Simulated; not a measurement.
All-electron atom: the rutherfordium ion Rf3+ in [Rn] 5f14 7s1.

All-electron calculation, scalar-relativistic Kohn-Sham, BP86, spin-polarised, spherical densities, point nucleus; open shells are filled with parallel spins first (spin-orbit coupling, left out, can overturn this in heavy ions). Program: a radial shooting solver on a logarithmic mesh with Libxc functionals.

Energy parts (eV):
| part | energy |
|---|---|
| total | -1048362.74 |
| kinetic | 1322863.78 |
| electron-nucleus | -2734055.69 |
| Hartree | 379047.49 |
| exchange-correlation | -16218.33 |

Orbitals (lengths in bohr, moments of r in powers of bohr; <r^-3> diverges for s and p1/2):
orbital,occ.,eigenvalue (eV),<r^2>,<r>,<r^-3>,<1/r>
1s up,1,-158360.4,0.0001797,0.01118,-,158.3
1s down,1,-158360.3,0.0001797,0.01118,-,158.3
2s up,1,-31141.58,0.002642,0.04696,-,37.30
2s down,1,-31141.57,0.002642,0.04696,-,37.30
2p up,3,-24439.68,0.002577,0.04576,81850,28.36
2p down,3,-24439.67,0.002577,0.04576,81850,28.36
3s up,1,-8179.326,0.01704,0.1218,-,13.49
3s down,1,-8179.321,0.01704,0.1218,-,13.49
3p up,3,-6371.548,0.01949,0.1295,20870,11.05
3p down,3,-6371.543,0.01949,0.1295,20870,11.05
3d up,5,-5117.411,0.01645,0.1187,2028,10.07
3d down,5,-5117.405,0.01645,0.1187,2028,10.07
4s up,1,-2250.018,0.07682,0.2609,-,5.905
4s down,1,-2250.008,0.07682,0.2609,-,5.905
4p up,3,-1664.132,0.09386,0.2876,5846,4.963
4p down,3,-1664.119,0.09385,0.2876,5846,4.963
4d up,5,-1186.113,0.1013,0.2969,529.7,4.466
4d down,5,-1186.099,0.1013,0.2969,529.7,4.466
4f up,7,-715.4598,0.09407,0.2851,123.3,4.123
4f down,7,-715.4475,0.09407,0.2851,123.3,4.123
5s up,1,-554.8730,0.3071,0.5241,-,2.755
5s down,1,-554.8596,0.3071,0.5241,-,2.755
5p up,3,-365.0105,0.4038,0.5998,1561,2.302
5p down,3,-364.9961,0.4037,0.5998,1561,2.302
5d up,5,-198.0396,0.5376,0.6882,120.3,1.942
5d down,5,-198.0154,0.5375,0.6882,120.3,1.942
6s up,1,-106.3265,1.439,1.135,-,1.179
6s down,1,-106.2477,1.435,1.134,-,1.180
6p up,3,-61.6023,2.318,1.437,247.5,0.9001
6p down,3,-61.3716,2.293,1.430,250.0,0.9042
5f up,7,-46.0324,1.047,0.9347,16.43,1.411
5f down,7,-45.9635,1.040,0.9324,16.47,1.414
7s up,1,-28.7012,7.960,2.680,-,0.4709
7s down,0,-27.6010,8.026,2.688,-,0.4710
6d up,0,-27.3340,5.150,2.128,9.697,0.5898
6d down,0,-26.5737,5.046,2.104,10.13,0.5984
7p up,0,-19.6747,12.91,3.409,42.41,0.3698

The highest occupied level is 7s up at -28.701 eV. The density falls to 0.001 e/bohr^3 at r = 3.78 bohr. For comparison, the ionisation energy in NIST's Atomic Spectra Database is 31.87 eV (theoretical). In exact Kohn-Sham theory the highest level is minus the ionisation energy, but local and semilocal functionals leave it too shallow, through self-interaction and a potential that decays too fast; potentials with the right tail come closer. Spin moment in Bohr magnetons: 1.

Run time: the run behind this took 0.43 s on one thread of Arm Neoverse V2. The host was shared, so the time is rough.
